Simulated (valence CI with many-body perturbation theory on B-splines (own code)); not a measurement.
**E1 line list for No⁸⁹⁺**

Calculated by valence CI with perturbative core correlation (CI+MBPT): three valence electrons over a frozen Dirac-Fock core [Ne], a basis of 11 s, 11 p, 9 d, 7 f, 5 g, 2 h, 1 i functions for each j, with the one-electron correlation potential Σ1 (screened to all orders), the two-electron term Σ2, the three-electron term Σ3, Breit, model QED; selected single and double excitations, second order for the rest (own B-spline code, finite nucleus).

No measured spectrum was set against this ion. As an estimate, large intervals hold to a few tenths of a per cent, small ones and those within an open d or f shell to about a per cent.

Lines 151 to 200 of 277 in falling wavelength, among levels below 41036 × 10³ cm⁻¹, chosen from the strongest by gf and those to the six lowest levels. Wavelengths and rates use the calculated energies. Electric multipoles are in the length gauge, E1 and E2 with the static RPA response of the core. Weak lines are less certain than strong ones. Lines between different terms over intervals too small for the method are left out, as are lines whose strength nearly cancels. The highest levels of a list are the least certain.

Levels are named by their leading jj configuration (3d3/2^4 stands for four electrons in 3d with j = 3/2), which in mixed levels can hold well under half, so a name can repeat and another be missing. Letters in brackets count levels of one name in rising energy.

| λ vac (nm) | Upper | Lower | A (s⁻¹) | S (a.u.) |
| --- | --- | --- | --- | --- |
| 0.5860 | (3s 3p3/2 3d3/2) J=1/2 [b] | (3s^2 3d3/2) J=3/2 | 8.08e+13 | 1.60e-02 |
| 0.5854 | (3s 3p3/2^2) J=1/2 | (3s^2 3p3/2) J=3/2 | 4.79e+13 | 9.49e-03 |
| 0.5854 | (3s 3p3/2 3d3/2) J=5/2 [a] | (3s 3p1/2 3p3/2) J=3/2 [a] | 6.77e+12 | 4.02e-03 |
| 0.5853 | (3s 3p1/2 3p3/2) J=1/2 | (3s^2 3p1/2) J=1/2 | 6.55e+13 | 1.30e-02 |
| 0.5852 | (3s 3p3/2 3d3/2) J=5/2 [b] | (3s 3p1/2 3p3/2) J=3/2 [b] | 1.59e+13 | 9.42e-03 |
| 0.5847 | (3s 3d3/2^2) J=5/2 | (3s 3p1/2 3d3/2) J=3/2 [b] | 9.02e+13 | 5.34e-02 |
| 0.5846 | (3s 3d3/2 3d5/2) J=5/2 [a] | (3s 3p1/2 3d5/2) J=7/2 | 4.48e+12 | 2.65e-03 |
| 0.5845 | (3p1/2 3p3/2 3d3/2) J=3/2 [a] | (3s 3p1/2 3d3/2) J=3/2 [a] | 2.42e+13 | 9.56e-03 |
| 0.5844 | (3p1/2 3p3/2 3d3/2) J=3/2 [b] | (3s 3p1/2 3d3/2) J=1/2 | 5.17e+13 | 2.04e-02 |
| 0.5843 | (3p1/2 3p3/2 3d5/2) J=7/2 [b] | (3s 3p1/2 3d5/2) J=5/2 [a] | 1.75e+13 | 1.38e-02 |
| 0.5841 | (3s 3p3/2 3d5/2) J=3/2 [b] | (3s^2 3d5/2) J=5/2 | 6.04e+13 | 2.37e-02 |
| 0.5835 | (3s 3p3/2 3d3/2) J=3/2 [a] | (3s 3p1/2 3p3/2) J=5/2 | 8.29e+11 | 3.25e-04 |
| 0.5834 | (3s 3p3/2 3d5/2) J=5/2 [b] | (3s^2 3d5/2) J=5/2 | 5.61e+13 | 3.30e-02 |
| 0.5831 | (3p1/2 3p3/2 3d3/2) J=1/2 [a] | (3s 3p1/2 3d3/2) J=3/2 [a] | 4.42e+13 | 8.64e-03 |
| 0.5829 | (3s 3d3/2^2) J=3/2 | (3p1/2^2 3p3/2) J=3/2 | 1.96e+13 | 7.66e-03 |
| 0.5824 | (3s 3p3/2^2) J=3/2 | (3s^2 3p3/2) J=3/2 | 9.73e+13 | 3.79e-02 |
| 0.5816 | (3s 3p3/2 3d3/2) J=7/2 | (3s 3p1/2 3p3/2) J=5/2 | 3.57e+13 | 2.77e-02 |
| 0.5814 | (3s 3d3/2 3d5/2) J=7/2 [a] | (3s 3p1/2 3d5/2) J=7/2 | 3.38e+13 | 2.62e-02 |
| 0.5814 | (3p1/2 3p3/2 3d3/2) J=5/2 [b] | (3p1/2^2 3p3/2) J=3/2 | 1.66e+13 | 9.66e-03 |
| 0.5812 | (3p1/2 3p3/2 3d5/2) J=5/2 [b] | (3s 3p1/2 3d5/2) J=5/2 [a] | 1.23e+13 | 7.13e-03 |
| 0.5808 | (3p1/2 3p3/2 3d3/2) J=5/2 [b] | (3s 3p1/2 3d3/2) J=5/2 | 2.16e+13 | 1.25e-02 |
| 0.5807 | (3s 3p3/2 3d3/2) J=3/2 [b] | (3s 3p1/2 3p3/2) J=1/2 | 3.60e+13 | 1.39e-02 |
| 0.5807 | (3p1/2 3p3/2^2) J=3/2 | (3s 3p1/2 3p3/2) J=3/2 [a] | 6.79e+12 | 2.63e-03 |
| 0.5797 | (3p1/2 3p3/2 3d3/2) J=1/2 [b] | (3p1/2^2 3p3/2) J=3/2 | 3.21e+13 | 6.16e-03 |
| 0.5793 | (3s 3p3/2 3d3/2) J=5/2 [b] | (3s 3p1/2 3p3/2) J=5/2 | 4.79e+13 | 2.76e-02 |
| 0.5787 | (3s 3p1/2 3d3/2) J=1/2 | (3s 3p1/2^2) J=1/2 | 4.93e+13 | 9.44e-03 |
| 0.5784 | (3s 3d3/2 3d5/2) J=5/2 [b] | (3s 3p1/2 3d5/2) J=3/2 | 2.61e+13 | 1.50e-02 |
| 0.5780 | (3s 3d3/2 3d5/2) J=5/2 [a] | (3s 3p1/2 3d5/2) J=5/2 [a] | 3.51e+13 | 2.01e-02 |
| 0.5778 | (3p1/2 3d3/2^2) J=1/2 | (3p1/2^2 3d3/2) J=3/2 | 3.78e+13 | 7.20e-03 |
| 0.5775 | (3s 3d3/2^2) J=1/2 | (3s 3p1/2 3d3/2) J=3/2 [b] | 6.51e+13 | 1.24e-02 |
| 0.5775 | (3s 3d3/2 3d5/2) J=7/2 [b] | (3s 3p1/2 3d5/2) J=5/2 [b] | 5.20e+13 | 3.95e-02 |
| 0.5773 | (3p1/2 3d3/2^2) J=3/2 | (3p1/2^2 3d3/2) J=3/2 | 7.40e+13 | 2.81e-02 |
| 0.5773 | (3s 3d3/2 3d5/2) J=5/2 [b] | (3s 3p1/2 3d5/2) J=5/2 [b] | 3.76e+13 | 2.14e-02 |
| 0.5767 | (3s 3p3/2 3d3/2) J=1/2 [a] | (3s 3p1/2 3p3/2) J=3/2 [a] | 3.72e+13 | 7.04e-03 |
| 0.5761 | (3s 3d3/2 3d5/2) J=9/2 | (3s 3p1/2 3d5/2) J=7/2 | 6.65e+13 | 6.27e-02 |
| 0.5757 | (3s 3p3/2 3d3/2) J=3/2 [a] | (3s 3p1/2 3p3/2) J=3/2 [a] | 7.02e+13 | 2.65e-02 |
| 0.5756 | (3p1/2 3p3/2 3d5/2) J=3/2 [b] | (3s 3p1/2 3d5/2) J=5/2 [a] | 1.51e+13 | 5.69e-03 |
| 0.5751 | (3s 3d3/2 3d5/2) J=3/2 [a] | (3s 3p1/2 3d5/2) J=5/2 [a] | 2.99e+13 | 1.12e-02 |
| 0.5751 | (3s 3d3/2 3d5/2) J=3/2 [b] | (3s 3p1/2 3d5/2) J=3/2 | 4.66e+13 | 1.75e-02 |
| 0.5749 | (3s 3d3/2 3d5/2) J=7/2 [a] | (3s 3p1/2 3d5/2) J=5/2 [a] | 1.14e+13 | 8.57e-03 |
| 0.5742 | (3s 3p3/2 3d3/2) J=3/2 [b] | (3s 3p1/2 3p3/2) J=3/2 [b] | 5.41e+13 | 2.02e-02 |
| 0.5740 | (3s 3d3/2 3d5/2) J=3/2 [b] | (3s 3p1/2 3d5/2) J=5/2 [b] | 2.78e+13 | 1.04e-02 |
| 0.5739 | (3s 3d3/2^2) J=3/2 | (3s 3p1/2 3d3/2) J=3/2 [a] | 4.60e+13 | 1.72e-02 |
| 0.5733 | (3s 3d3/2 3d5/2) J=7/2 [b] | (3s 3p1/2 3d5/2) J=7/2 | 1.01e+13 | 7.51e-03 |
| 0.5731 | (3s 3d3/2 3d5/2) J=5/2 [b] | (3s 3p1/2 3d5/2) J=7/2 | 4.34e+12 | 2.42e-03 |
| 0.5730 | (3p1/2 3p3/2 3d3/2) J=3/2 [b] | (3p1/2^2 3p3/2) J=3/2 | 4.65e+13 | 1.73e-02 |
| 0.5730 | (3p1/2 3p3/2^2) J=1/2 | (3s 3p1/2 3p3/2) J=3/2 [a] | 1.72e+10 | 3.19e-06 |
| 0.5728 | (3s 3p1/2 3d3/2) J=3/2 [b] | (3s 3p1/2^2) J=1/2 | 9.26e+13 | 3.44e-02 |
| 0.5727 | (3s 3p3/2 3d3/2) J=1/2 [b] | (3s 3p1/2 3p3/2) J=1/2 | 6.04e+13 | 1.12e-02 |
| 0.5720 | (3s^2 3d3/2) J=3/2 | (3s^2 3p1/2) J=1/2 | 9.49e+13 | 3.51e-02 |

Time and hardware: the calculation behind this took 82 s of wall time on one thread of Arm Neoverse V2. The host was shared, so the time is rough.
